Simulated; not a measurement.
Computed with frozen-core SC-NEVPT2@CASSCF(2e,2o)/cc-pVTZ // B3LYP-D3(BJ)/def2-TZVP.

Input:
```yaml
crystal:
  periodic: [false, false, false]
  atoms:
    - { symbol: S, position_ang: [1.410516, -0.246195, -0.000005] }
    - { symbol: S, position_ang: [-0.325251, 0.690251, 0.0] }
    - { symbol: H, position_ang: [-1.085265, -0.444056, 0.000005] }
basis:
  gaussian: { orbitals: cc-pVTZ }
correlation:
  method: sc_nevpt2
  active_space: { window: { electrons: 2, orbitals: 2 } }
total_charge: 1
magnetization:
  spin_polarized: false
  initial_magnetization: 2
```

Output:

```
Functional definition: HF
466 factors; integrals over basis functions are off by at most 8.9e-4 eV
mean field evaluation 1: about -21641.5161 eV, gradient 1.0e1 eV
mean field evaluation 2: about -21641.5281 eV, gradient 1.0e1 eV
mean field evaluation 4: about -21642.3056 eV, gradient 1.5e0 eV
mean field evaluation 8: about -21642.3327 eV, gradient 2.1e-1 eV
mean field evaluation 16: about -21640.7775 eV, gradient 1.2e0 eV
mean field evaluation 32: about -21639.7612 eV, gradient 1.4e1 eV
mean field -21642.33789301 eV, -795.3412478645 hartree, gradient 5.6e-6 eV, S^2 2.000000; 5 other end points of the search recorded, 0 dependent functions left out
reference -21642.33789301 eV, -795.3412478645 hartree; 17, 15 occupied and 65, 67 virtual orbitals, 466 factors
state -21642.33789301 eV, -795.3412478645 hartree
state -21642.33789301 eV, -795.3412478645 hartree; corrected -21650.82953818 eV, -795.6533100688 hartree
Total energy: -21650.82953818 eV, -795.6533100688 hartree
```
